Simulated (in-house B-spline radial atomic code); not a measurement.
Orbital energies and mean radii along the 34-electron series, configuration [Ar] 3d10 4s2 4p4. The effective charge is n√(-2ε), a non-relativistic measure. Computed with a B-spline radial code for spherical atoms: Dirac-Hartree-Fock, average of the configuration, finite nuclei.

| ion | Z | energy of 3d3/2 (Eh) | mean radius of 3d3/2 (bohr) | energy of 3p3/2 (Eh) | mean radius of 3p3/2 (bohr) | energy of 4p3/2 (Eh) | mean radius of 4p3/2 (bohr) | effective charge of 3d3/2 |
| --- | --- | --- | --- | --- | --- | --- | --- | --- |
| Po50+ | 84 | -198.05 | 0.14849 | -215.54 | 0.17136 | -105.67 | 0.3494 | 59.707 |
| At51+ | 85 | ? | ? | ? | ? | ? | ? | ? |
| Rn52+ | 86 | ? | ? | ? | ? | ? | ? | ? |
| Fr53+ | 87 | -219.19 | 0.14177 | -237.57 | 0.16397 | -117.31 | 0.33291 | 62.813 |
| Ra54+ | 88 | -226.49 | 0.13965 | -245.16 | 0.16163 | -121.32 | 0.32774 | 63.85 |
| Ac55+ | 89 | -233.9 | 0.13759 | -252.87 | 0.15936 | -125.41 | 0.32272 | 64.886 |

**Question.** Fill in the row of At51+.

**Answer.** energy of 3d3/2 (Eh): -204.98; mean radius of 3d3/2 (bohr): 0.14618; energy of 3p3/2 (Eh): -222.76; mean radius of 3p3/2 (bohr): 0.16883; energy of 4p3/2 (Eh): -109.48; mean radius of 4p3/2 (bohr): 0.34373; effective charge of 3d3/2: 60.742.

**Question.** Fill in the row of Rn52+.

**Answer.** energy of 3d3/2 (Eh): -212.03; mean radius of 3d3/2 (bohr): 0.14394; energy of 3p3/2 (Eh): -230.1; mean radius of 3p3/2 (bohr): 0.16637; energy of 4p3/2 (Eh): -113.36; mean radius of 4p3/2 (bohr): 0.33824; effective charge of 3d3/2: 61.777.

**Question.** How does the screening of 3d3/2 change?

**Answer.** Z less the effective charge goes from 24.29 at Z = 84 to 24.11 at Z = 89; as the effective charge is taken from the energy by the non-relativistic formula, relativistic binding enters this too.

Timing: 6 timed runs behind this took 0.48 to 1.1 s of wall time each (median 0.56 s), on one thread (processor not recorded).
